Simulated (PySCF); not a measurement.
Orbital picture of PaSi

PBE0 at R = 2.784 Å; basis Pa ANO-RCC-VDZP, Si ANO-RCC-VDZP; spin-free X2C with a Gaussian nucleus; PySCF 2.14. State: sextet, about 2.0 electrons in the 5f shell (Mulliken), real f orbitals that mix terms. Only the outer orbitals are listed, counted within each symmetry.

```tsv
spin	orbital	occ.	ε (eV)	on Pa (%)	main shells (%)
α	19σ	1	-12.08	13	86 Si s
α	20σ	1	-5.58	39	54 Si p, 26 Pa s
α	11π	1	-5.43	32	67 Si p, 25 Pa d
α	11π	1	-5.42	32	67 Si p, 25 Pa d
α	2φ	1	-4.68	100	100 Pa f
α	21σ	1	-4.63	98	48 Pa s, 40 Pa f, 10 Pa d
α	22σ	1	-4.44	95	49 Pa f, 36 Pa d, 10 Pa s
α	5δ	0	-1.94	99	99 Pa d
α	5δ	0	-1.94	99	99 Pa d
α	12π	0	-1.17	86	61 Pa d, 23 Pa p, 13 Si p
β	19σ	1	-10.10	15	85 Si s
β	20σ	1	-4.39	61	56 Pa s, 36 Si p
β	11π	0	-2.23	44	55 Si p, 40 Pa d
β	11π	0	-2.23	44	55 Si p, 40 Pa d
β	21σ	0	-2.09	70	35 Pa s, 31 Pa d, 30 Si p
```

Problem. Which are the highest filled and the lowest empty level, where do they sit, and how wide is the gap?

Solution. Highest filled β 20σ at -4.39 eV (in %: 56 Pa s, 36 Si p); lowest empty β 11π at -2.23 eV (in %: 55 Si p, 40 Pa d); the gap at PBE0 is 2.16 eV.

| Item | Value |
| --- | --- |
| bond order (Mayer) | 1.97 |
| ⟨S²⟩ | 8.768 |
| charge on Pa (Mulliken, basis-dependent) | 0.20 |
| charge on Pa (Löwdin, basis-dependent) | 0.07 |
| dipole moment (positive dipole means Pa(−)Si(+)) | -4.03 D |
| polarisability along the bond | 248.3 bohr³ |
| polarisability across the bond | 131.9 bohr³ |

These are scalar-relativistic numbers at best; spin–orbit coupling would shift them, the dissociation energy most. With d or f electrons several states lie close, and the lowest PBE0 determinant need not be the measured ground state.
